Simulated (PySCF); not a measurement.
**Vertical excitation energies**

[RuCp(CO)2(CS)]+, C8H5O2RuS (charge +1 and singlet state).
SMILES: `[O+]#[C-]->[Ru+2]1234(<-[C-]#[O+])(<-[C-]#[S+])<-[cH]5[cH]->1[cH]->2[cH-]->3[cH]->45`

The calculation used TDDFT CAM-B3LYP/def2-SVPD, vertical, gas phase, core orbitals frozen in the response, def2 core potentials past Kr (PySCF). Geometry: PBE0-D3(BJ)/def2-SVP; no solvent, vibrations or thermal averaging. Spin–orbit coupling is left out.

Q: What does the calculation give for the low-lying excited states?

A: 

```
state  E (eV)  ν̃ (cm⁻¹)       f     main configurations (H = HOMO, L = LUMO)
   S1    4.14      33430  0.0000                                    H→L (88%)
   S2    4.55      36730   0.018                     H→L+1 (54%), H-2→L (31%)
   S3    4.71      38000  0.0001  H-2→L+1 (35%), H-1→L+1 (26%), H-1→L+2 (14%)
   S4    4.83      38940  0.0008                 H-2→L+1 (39%), H-1→L+2 (35%)
   S5    4.89      39430  0.0070       H→L+2 (38%), H-1→L (26%), H-1→L+3 (9%)
   S6    5.05      40770  0.0010                   H→L+3 (51%), H-1→L+1 (23%)
   S7    5.13      41360   0.035         H-1→L (38%), H→L+2 (27%), H-2→L (9%)
   S8    5.27      42470  0.0005  H-1→L+1 (39%), H-1→L+2 (25%), H-2→L+1 (16%)
   S9    5.30      42740  0.0061     H-1→L+3 (46%), H-2→L+3 (12%), H-1→L (8%)
  S10    5.40      43580  0.0005                                H-2→L+2 (65%)
```

Triplets (Tamm–Dancoff): T1 3.77 eV, H→L+1 (68%), H-2→L (12%); T2 3.90 eV, H→L (81%); T3 4.09 eV, H-2→L (58%), H→L+1 (16%), H-1→L (9%); T4 4.42 eV, H-1→L+2 (58%), H-1→L+1 (18%).

The lowest singlet comes at 299 nm (400 kJ/mol) in the ultraviolet; it is dark (f under 0.0005); its leading configuration is HOMO→LUMO (88%). The strongest level in the table is S7 at 5.13 eV (242 nm, f = 0.035). For S1 the Löwdin share of ruthenium is 36% in HOMO and 9% in LUMO. Orbital energies (eV): HOMO-3 -14.63, HOMO-2 -13.85, HOMO-1 -13.32, HOMO -13.10, LUMO -5.19, LUMO+1 -5.05, LUMO+2 -4.31. Of the 10 states listed, 2 reach f = 0.01 and 2 stay under 0.0005. Singlets were solved by full linear response, triplets in the Tamm–Dancoff approximation.

The TDDFT CAM-B3LYP/def2-SVPD run behind this (17 atoms in its input) took 8.1 min of wall time on one thread of Intel Xeon at 2.5 GHz, with a peak memory of 1.9 GiB. The host was shared with other jobs, which can slow a run.
